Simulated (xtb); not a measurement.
CH5O, charge +1, singlet, geometry from GFN2-xTB.

Here is a job for xtb.
```
$ xtb mol.xyz --gfn 1 --chrg 1 --hess --json

# file mol.xyz
7

C     -0.73715412     0.12262652     0.07895556
O      0.68944578    -0.10132956    -0.15601806
H     -1.28828874    -0.58933340    -0.53340272
H     -0.97185462     1.13260433    -0.25342893
H     -1.00020091     0.00028268     1.12871617
H      0.93968300    -1.01885832     0.08870637
H      1.22801975     0.55018212     0.34382024
```

Question: What does this run give for the HOMO-LUMO gap, total energy, partial charges in atom order, zero-point energy?

Answer: 
HOMO-LUMO gap: 8.41 eV
total energy: -244.5312 eV
partial charges in atom order: C1 0.15, O2 -0.40, H3 0.11, H4 0.11, H5 0.09, H6 0.46, H7 0.46
zero-point energy: 38.4 kcal/mol
